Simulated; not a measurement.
Species: Pt IV. Configuration: [Kr] 4d10 4f14 5s1 5p6 5d7 6p1 (not the ground configuration).

All-electron calculation, Dirac Kohn-Sham, BLYP, spin-unpolarised, spherical densities, finite nucleus; open shells fill j = l - 1/2 first; Fermi nuclear charge, rms radius 5.427 fm. Program: a radial shooting solver on a logarithmic mesh with Libxc functionals.

Energy parts (hartree):
| part | energy |
|---|---|
| total | -18437.5082 |
| kinetic | 21081.5813 |
| electron-nucleus | -46227.0465 |
| Hartree | 7064.4687 |
| exchange-correlation | -356.5116 |

Orbitals (lengths in bohr, moments of r in powers of bohr; r(max) is where P^2 peaks; r(90%) holds 90 % of the orbital's charge):
| orbital | occ. | eigenvalue (hartree) | r(max) | r(90%) | <r^2> | <r> |
|---|---|---|---|---|---|---|
| 1s1/2 | 2 | -2878.421 | 0.01062 | 0.0313 | 0.0004063 | 0.01715 |
| 2s1/2 | 2 | -506.6781 | 0.06144 | 0.112 | 0.006146 | 0.07170 |
| 2p1/2 | 2 | -485.8586 | 0.04532 | 0.0984 | 0.004355 | 0.05906 |
| 2p3/2 | 4 | -422.3035 | 0.05258 | 0.110 | 0.005546 | 0.06749 |
| 3s1/2 | 2 | -120.2588 | 0.1729 | 0.275 | 0.03995 | 0.1866 |
| 3p1/2 | 2 | -110.8766 | 0.1614 | 0.266 | 0.03646 | 0.1768 |
| 3p3/2 | 4 | -96.90633 | 0.1762 | 0.288 | 0.04292 | 0.1923 |
| 3d3/2 | 4 | -81.22112 | 0.1374 | 0.261 | 0.03298 | 0.1676 |
| 3d5/2 | 6 | -78.20939 | 0.1415 | 0.267 | 0.03474 | 0.1723 |
| 4s1/2 | 2 | -27.12332 | 0.3903 | 0.596 | 0.1946 | 0.4150 |
| 4p1/2 | 2 | -23.13655 | 0.3888 | 0.607 | 0.1988 | 0.4178 |
| 4p3/2 | 4 | -19.80734 | 0.4194 | 0.656 | 0.2320 | 0.4517 |
| 4d3/2 | 4 | -13.26217 | 0.4129 | 0.690 | 0.2464 | 0.4615 |
| 4d5/2 | 6 | -12.64271 | 0.4224 | 0.706 | 0.2583 | 0.4727 |
| 5s1/2 | 1 | -5.29866 | 0.8659 | 1.34 | 0.9954 | 0.9424 |
| 4f5/2 | 6 | -4.27619 | 0.3824 | 0.822 | 0.3160 | 0.5100 |
| 4f7/2 | 8 | -4.14853 | 0.3870 | 0.833 | 0.3249 | 0.5171 |
| 5p1/2 | 2 | -4.00340 | 0.9149 | 1.47 | 1.162 | 1.015 |
| 5p3/2 | 4 | -3.42415 | 0.9921 | 1.60 | 1.377 | 1.105 |
| 5d3/2 | 4 | -1.64601 | 1.181 | 2.11 | 2.284 | 1.408 |
| 5d5/2 | 3 | -1.57913 | 1.213 | 2.18 | 2.418 | 1.449 |
| 6p1/2 | 1 | -0.98322 | 2.346 | 3.75 | 7.629 | 2.612 |
| 6p3/2 | 0 | -0.90223 | 2.545 | 4.02 | 8.840 | 2.814 |

The highest occupied level is 6p1/2 at -26.755 eV. Summed over all electrons, <r^2> = 42.30 bohr^2, which gives a Langevin (diamagnetic) susceptibility term of -33.5 x 10^-6 cm^3/mol. The density falls to 0.001 e/bohr^3 at r = 3.78 bohr. The electron density at the nucleus is 1.974e+06 e/bohr^3.

Run time: the run behind this needed 0.24 s of wall time on one thread (processor not recorded).
